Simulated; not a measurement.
The same ligand exchange along the group B, Al, Ga, In.

Isolated molecules relaxed with PBE0-D4/def2-TZVP; ΔE leaves out vibrations. CBS: MP2 limit from def2 TZ/QZ plus the TZ coupled-cluster correction, frozen cores. This one scheme is used for every species. Functionals use def2-TZVPP. def2 core potentials past Kr. For Ga, In outer-core shells are correlated without core-valence functions, which leaves a few kJ/mol of doubt a bond. Scalar relativity is left out up to krypton.

```json
{"reaction": "`BN(C)C` + H–F → `BF` + `CNC`", "B2PLYP (kJ/mol)": "13", "ωB97X-V (kJ/mol)": "13", "MP2/CBS(def2) (kJ/mol)": "28", "CCSD(T)/CBS(def2) (kJ/mol)": "24"}
{"reaction": "`C[N](C)[AlH2]` + H–F → `[F][AlH2]` + `CNC`", "B2PLYP (kJ/mol)": "-98", "ωB97X-V (kJ/mol)": "-96", "MP2/CBS(def2) (kJ/mol)": "-89", "CCSD(T)/CBS(def2) (kJ/mol)": "-90"}
{"reaction": "`C[N](C)[GaH2]` + H–F → `[F][GaH2]` + `CNC`", "B2PLYP (kJ/mol)": "-50", "ωB97X-V (kJ/mol)": "-53", "MP2/CBS(def2) (kJ/mol)": "-29", "CCSD(T)/CBS(def2) (kJ/mol)": "-33"}
{"reaction": "`C[N](C)[InH2]` + H–F → `[F][InH2]` + `CNC`", "B2PLYP (kJ/mol)": "-63", "ωB97X-V (kJ/mol)": "-68", "MP2/CBS(def2) (kJ/mol)": "-42", "CCSD(T)/CBS(def2) (kJ/mol)": "-48"}
```

Largest T1 diagnostic: 0.017, for `C[N](C)[InH2]`.

Wall-clock times of runs on species here (2 to 12 atoms): PBE0-D4/def2-TZVPP single point (10 runs), 0.15 to 6 s each; PBE0-D4/def2-TZVP vibrational analysis (10 runs), 1.2 s to 5.2 min each. They ran on 2 to 4 threads of Arm Neoverse V1 or Arm Neoverse V2 (where recorded). Some hosts were shared, and the program was a development build.
